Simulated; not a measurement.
Neutral actinium inside a hard spherical wall (all orbitals vanish at R), configuration held at [Rn] 6d1 7s2 and not refilled when levels cross. All-electron calculation, scalar-relativistic Kohn-Sham, r2SCAN, spin-unpolarised, spherical densities, finite nucleus; meta-GGA in the generalised Kohn-Sham scheme; Fermi nuclear charge, rms radius 5.6697 fm. Program: a radial shooting solver on a logarithmic mesh with Libxc functionals. Eigenvalues in eV, with the zero of energy where the potential of the charges vanishes at infinity; a dash marks a level that is unbound or too diffuse for the functional's potential to be trusted. A positive occupied level is held by the wall or, in an anion where self-interaction has pushed it up, behind a barrier. The pressure on the wall is -dE/dV.

| R (bohr) | E (hartree) | kinetic (hartree) | e(6s) | e(6p) | e(7s) | e(6d) | e(7p, empty) | e(7d, empty) | pressure (GPa) |
|---|---|---|---|---|---|---|---|---|---|
| free | -25694.5352 | 29796.874 | -41.643 | -20.851 | -4.033 | -2.131 | -1.025 | - | 0 |
| 20 | -25694.5352 | 29796.874 | -41.643 | -20.851 | -4.033 | -2.131 | -1.024 | 0.979 | < 0.0001 |
| 15 | -25694.5352 | 29796.874 | -41.639 | -20.847 | -4.030 | -2.128 | -1.007 | 1.767 | 0.000297 |
| 12 | -25694.5346 | 29796.880 | -41.594 | -20.803 | -3.999 | -2.090 | -0.907 | 2.848 | 0.00897 |
| 8 | -25694.5082 | 29797.059 | -40.697 | -19.950 | -3.247 | -1.342 | 0.631 | 7.493 | 0.930 |
| 6 | -25694.3571 | 29797.780 | -38.507 | -17.932 | -0.485 | 0.779 | 5.487 | 17.055 | 11.2 |
| 5 | -25694.0475 | 29799.110 | -36.036 | -15.697 | 4.062 | 3.675 | 12.741 | 28.939 | 48.8 |
| 3.5 | -25691.5080 | 29809.459 | -25.641 | -5.108 | 32.272 | 19.365 | 51.201 | 81.464 | 822 |
| 3 | -25688.1551 | 29821.960 | -16.689 | 5.570 | 62.107 | 35.420 | 88.010 | 127.08 | 2640 |
| 2.5 | -25679.7541 | 29851.155 | 1.650 | 28.944 | 124.45 | 69.433 | 161.35 | 213.40 | 10000 |
| 1.5 | -25565.0391 | 30203.060 | 219.62 | 294.62 | 682.61 | 391.94 | 774.11 | 872.12 | 360000 |

Time and hardware: 11 timed runs behind this needed 0.14 to 0.16 s of wall time each (median 0.15 s), on one thread (processor not recorded).
